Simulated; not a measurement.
Born–Oppenheimer molecular dynamics of ClGaH₅Si (8 atoms, charge 0, multiplicity 2). It starts at the highest image of a converged band. Of that band: A vibrational analysis at the climbing image gives 2 clearly imaginary modes (371i, 326i cm⁻¹): a point of higher order, so a lower path passes nearby.

Theory: UKS PBE0/def2-SVP.

| Item | Value |
| --- | --- |
| ensemble | NVE (velocity Verlet) |
| time step | 0.5 fs |
| steps asked | 200 |
| starting velocities drawn for | 300 K |
| seed | 8171 |

Frames 5 fs apart, positions in Å, forces in eV/Å.

Velocities at 15 fs (Å/ps):

```
Ga 0.81 -0.06 2.59
Cl -2.72 -0.57 -6.01
H 0.93 9.75 12.18
H -11.44 -0.80 -0.54
Si -0.28 0.71 0.60
H 8.34 6.93 -10.37
H 39.63 -9.53 12.26
H 10.33 -1.92 1.49
```

```xyz
8
Properties=species:S:1:pos:R:3:forces:R:3 time_fs=15 energy_less_start_eV=-0.008 T=310
Ga 0.008 -0.002 0.069 0.64 0.00 0.32
Cl -0.043 -0.010 2.439 0.07 -0.01 -0.80
H 1.405 0.134 -0.654 0.01 0.01 0.13
H -1.319 -0.023 -0.690 -0.69 0.00 -0.27
Si 0.028 0.011 4.883 -0.04 -0.02 0.65
H -0.787 -1.171 5.277 -0.02 -0.09 0.01
H 1.428 -0.151 5.378 0.02 0.02 -0.03
H -0.590 1.236 5.467 0.01 0.09 0.00
8
Properties=species:S:1:pos:R:3:forces:R:3 time_fs=20 energy_less_start_eV=0.036 T=255
Ga 0.012 -0.002 0.083 -0.68 0.03 -0.16
Cl -0.056 -0.013 2.406 0.05 -0.06 -0.96
H 1.416 0.184 -0.583 0.11 0.00 0.00
H -1.409 -0.027 -0.699 0.53 0.00 0.32
Si 0.031 0.015 4.889 1.68 0.00 1.00
H -0.767 -1.172 5.237 -0.23 -0.29 0.14
H 1.531 -0.185 5.404 -1.37 0.19 -0.46
H -0.545 1.249 5.482 -0.09 0.13 0.11
8
Properties=species:S:1:pos:R:3:forces:R:3 time_fs=25 energy_less_start_eV=-0.057 T=374
Ga 0.015 -0.002 0.096 -0.37 0.14 -0.11
Cl -0.069 -0.017 2.367 0.03 -0.11 -1.01
H 1.447 0.232 -0.508 -0.07 -0.06 -0.01
H -1.402 -0.030 -0.648 0.41 -0.03 0.17
Si 0.045 0.019 4.904 -1.53 0.05 0.61
H -0.786 -1.217 5.222 0.20 0.47 -0.03
H 1.387 -0.184 5.346 1.30 -0.19 0.41
H -0.517 1.280 5.518 0.02 -0.29 -0.03
8
Properties=species:S:1:pos:R:3:forces:R:3 time_fs=30 energy_less_start_eV=-0.149 T=492
Ga 0.016 -0.002 0.108 0.90 0.30 0.29
Cl -0.082 -0.021 2.321 0.00 -0.15 -0.82
H 1.463 0.266 -0.435 -0.11 -0.11 -0.04
H -1.327 -0.042 -0.570 -0.81 -0.10 -0.51
Si 0.050 0.022 4.924 0.18 0.11 0.76
H -0.774 -1.180 5.209 -0.13 -0.06 0.11
H 1.458 -0.215 5.355 0.07 -0.01 0.05
H -0.489 1.260 5.554 -0.09 0.02 0.16
8
Properties=species:S:1:pos:R:3:forces:R:3 time_fs=35 energy_less_start_eV=-0.139 T=481
Ga 0.020 -0.001 0.121 -0.30 0.23 -0.65
Cl -0.095 -0.026 2.269 -0.09 -0.15 -0.14
H 1.460 0.276 -0.377 0.12 -0.07 -0.22
H -1.384 -0.075 -0.584 0.23 -0.07 -0.04
Si 0.055 0.028 4.951 1.68 0.02 1.03
H -0.788 -1.152 5.219 -0.18 -0.29 0.13
H 1.569 -0.250 5.386 -1.41 0.24 -0.31
H -0.481 1.240 5.626 -0.04 0.09 0.20
8
Properties=species:S:1:pos:R:3:forces:R:3 time_fs=40 energy_less_start_eV=-0.172 T=523
Ga 0.023 0.002 0.132 -0.57 0.14 -1.85
Cl -0.108 -0.032 2.217 -0.17 -0.14 0.90
H 1.476 0.268 -0.365 -0.03 -0.07 -0.19
H -1.405 -0.123 -0.616 0.73 0.01 0.22
Si 0.071 0.033 4.986 -1.70 0.20 0.74
H -0.831 -1.170 5.255 0.36 0.39 -0.10
H 1.425 -0.243 5.364 1.20 -0.27 0.37
H -0.478 1.231 5.737 0.17 -0.26 -0.09
8
Properties=species:S:1:pos:R:3:forces:R:3 time_fs=45 energy_less_start_eV=-0.213 T=575
Ga 0.025 0.004 0.137 0.88 0.17 -2.36
Cl -0.123 -0.039 2.171 -0.24 -0.12 2.00
H 1.484 0.244 -0.396 -0.18 -0.04 -0.04
H -1.288 -0.173 -0.614 -0.49 -0.07 -0.39
Si 0.077 0.040 5.028 -0.07 0.18 0.69
H -0.810 -1.126 5.274 -0.06 -0.22 -0.04
H 1.480 -0.282 5.405 0.14 -0.04 0.04
H -0.444 1.179 5.837 0.04 0.14 0.10
8
Properties=species:S:1:pos:R:3:forces:R:3 time_fs=50 energy_less_start_eV=-0.123 T=459
Ga 0.029 0.007 0.133 0.48 -0.04 -3.14
Cl -0.139 -0.047 2.138 -0.33 -0.10 2.71
H 1.459 0.213 -0.440 0.11 0.08 -0.03
H -1.254 -0.235 -0.686 -0.30 0.01 -0.16
Si 0.082 0.048 5.076 1.57 -0.12 0.93
H -0.796 -1.124 5.281 -0.16 -0.31 -0.03
H 1.588 -0.333 5.463 -1.37 0.34 -0.37
H -0.399 1.150 5.957 0.00 0.14 0.10
8
Properties=species:S:1:pos:R:3:forces:R:3 time_fs=55 energy_less_start_eV=-0.182 T=536
Ga 0.035 0.010 0.119 -0.38 -0.34 -3.69
Cl -0.158 -0.055 2.123 -0.35 -0.07 2.63
H 1.454 0.199 -0.490 0.13 0.12 0.04
H -1.281 -0.292 -0.788 0.57 0.24 0.52
Si 0.096 0.056 5.131 -1.45 0.10 0.68
H -0.808 -1.173 5.278 0.30 0.50 -0.11
H 1.447 -0.323 5.451 1.12 -0.29 0.17
H -0.352 1.145 6.093 0.06 -0.26 -0.23
8
Properties=species:S:1:pos:R:3:forces:R:3 time_fs=60 energy_less_start_eV=-0.365 T=770
Ga 0.040 0.012 0.092 0.51 -0.19 -2.52
Cl -0.179 -0.064 2.126 -0.25 -0.04 1.86
H 1.473 0.212 -0.529 -0.10 0.11 0.22
H -1.205 -0.300 -0.791 -0.18 0.08 0.05
Si 0.102 0.064 5.193 0.09 0.09 0.30
H -0.770 -1.136 5.253 -0.22 -0.10 0.00
H 1.496 -0.363 5.461 0.27 -0.03 -0.03
H -0.295 1.095 6.190 -0.12 0.08 0.13
8
Properties=species:S:1:pos:R:3:forces:R:3 time_fs=65 energy_less_start_eV=-0.388 T=801
Ga 0.046 0.013 0.057 0.79 -0.05 -0.89
Cl -0.202 -0.074 2.141 -0.12 -0.01 0.80
H 1.476 0.251 -0.522 0.05 0.10 0.15
H -1.174 -0.289 -0.785 -0.74 -0.08 -0.37
Si 0.107 0.073 5.256 1.76 -0.26 0.27
H -0.774 -1.112 5.225 -0.25 -0.20 0.06
H 1.618 -0.411 5.470 -1.39 0.47 -0.20
H -0.263 1.054 6.312 -0.10 0.03 0.18
8
Properties=species:S:1:pos:R:3:forces:R:3 time_fs=70 energy_less_start_eV=-0.503 T=949
Ga 0.055 0.014 0.018 -0.68 -0.25 -0.39
Cl -0.225 -0.083 2.162 0.00 0.00 -0.18
H 1.491 0.315 -0.480 0.13 0.06 -0.01
H -1.273 -0.286 -0.837 0.54 0.16 0.35
Si 0.124 0.080 5.323 -1.43 0.16 0.25
H -0.823 -1.118 5.212 0.35 0.52 0.12
H 1.488 -0.373 5.441 1.01 -0.32 0.10
H -0.250 1.012 6.465 0.08 -0.33 -0.25
```

Of the whole run (100 fs, mean temperature of the second half 773 K): The conserved energy stayed within 0.17 meV per atom of its start (net change 0.052 meV per atom), so the integration is sound. The kinetic energy rose, since the run started high on the potential surface and went downhill. It ends in pieces (ClGaH2 + H3Si), so much of that is their flight and rotation, not heat. A run of 0.1 ps of so small a system gives no equilibrium averages.

Run time: 4.5 min on 4 threads of Intel(R) Xeon(R) CPU @ 2.60GHz (Ice Lake) (shared host), peak memory 0.32 GiB.
